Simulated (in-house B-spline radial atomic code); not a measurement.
**The seaborgium ion Sg⁷⁺: [Rn] 5f13**

Level of theory: Dirac-Kohn-Sham AM05, spherical fractional occupations, Fermi nucleus of rms radius 5.96664 fm; calculated with a radial B-spline atomic code at the basis-set limit.

Screening seen three ways: the hydrogenic charge with the same mean radius, Z_r = [3n² - l(l+1)]/(2<r>), the one with the same energy, Z_e = n√(-2ε), and Slater's rules. Values are occupation-weighted means over j. An effective charge above Z reflects the relativistic contraction of the inner shells.

```tsv
shell	electrons	ε (eV)	<r> (bohr)	Z_r	Z_e	Slater
1s	2	-165100	0.01089	137.79	110.16	105.70
2s	2	-32746	0.04473	134.15	98.12	101.85
2p	6	-26513	0.04347	115.03	88.29	101.85
3s	2	-8697.2	0.1176	114.75	75.85	94.75
3p	6	-6986.8	0.124	100.84	67.98	94.75
3d	10	-5448	0.1159	90.57	60.03	84.85
4s	2	-2465.3	0.2529	94.89	53.84	78.25
4p	6	-1900.1	0.2763	83.26	47.27	78.25
4d	10	-1336.5	0.2889	72.69	39.64	66.85
4f	14	-846.71	0.2768	65.03	31.55	55.45
5s	2	-668.15	0.5061	74.10	35.04	48.35
5p	6	-479.6	0.573	63.70	29.69	48.35
5d	10	-284.39	0.6606	52.22	22.86	34.85
6s	2	-178.82	1.06	50.95	21.75	17.20
6p	6	-128.86	1.271	41.69	18.46	17.20
5f	13	-120.06	0.8355	37.70	14.85	23.80
```

The least bound orbital is 5f7/2 at -118.4 eV, while the most diffuse is 6p3/2 (<r> = 1.338 bohr against 0.8437 bohr): energy order and size order differ.

Spin-orbit splittings of the orbital energies (j = l + 1/2 above j = l - 1/2 when positive): 2p 7961 eV, 3p 1900 eV, 3d 346.7 eV, 4p 529.5 eV, 4d 90.29 eV, 4f 25.93 eV, 5p 145.4 eV, 5d 21.23 eV, 6p 28.61 eV, 5f 3.918 eV.

For the 1s electron the small component carries 17.9 % of the norm, the zero-frequency Breit interaction raises the level by 852.3 eV, self-energy by 643.5 eV, and vacuum polarisation lowers it by 202.9 eV.

Cost: the calculation behind this needed 2.2 s on one thread (processor not recorded).
